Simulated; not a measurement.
Values are calculated unless marked as measured or tabulated.
Ge3+, configuration [Ar] 3d10 4s1. Code: a radial shooting solver on a logarithmic mesh with Libxc functionals. Model: Dirac Kohn-Sham, B86b exchange with PBE correlation, spin-unpolarised, spherical densities, point nucleus.

Normalised radial functions P(r) = r R(r) (large component), r in bohr:

```
   r/bohr * 2p3/2, o 3p3/2, + 4s1/2 (the largest magnitude, 2.26, reaches the edge; | marks zero, & curves that meet)
 0.002327                             &
  0.00303                             &+
 0.003914                             &+
 0.005097                             &+
 0.006637                             &+
 0.008642                             o&
  0.01116                             o&
  0.01454                             |o&
  0.01893                             |o+*
  0.02445                             | &  *
  0.03184                             | +o   *
  0.04146                             |+  o     *
  0.05355                             +    o        *
  0.06973                            +|      o           *
   0.0908                           + |       o              *
   0.1182                          +  |       o                 *
   0.1527                          +  |      o                   *
   0.1989                           + |  o                    *
    0.259                          o  +                 *
   0.3345                    o        |  +       *
   0.4356               o             |    &
   0.5672             o               | * +
   0.7326               o             *+
    0.954                    o    +   *
    1.242                     +  o    *
    1.617                   +       o *
    2.089                    +        &
    2.721                        +    &
    3.543                           + &
    4.576                            +&
    5.959                             &
```

2p3/2: eigenvalue -1222.1 eV, 0 radial nodes, <r> = 0.185 bohr, 90 % of the charge inside 0.302 bohr. 3p3/2: eigenvalue -148.25 eV, 1 radial node at r = 0.232 bohr, <r> = 0.650 bohr, 90 % of the charge inside 0.999 bohr. 4s1/2: eigenvalue -40.511 eV, 3 radial nodes at r = 0.0605, 0.249, 0.763 bohr, <r> = 1.85 bohr, 90 % of the charge inside 2.71 bohr.

Run time: the calculation behind this took 0.14 s on one thread (processor not recorded).
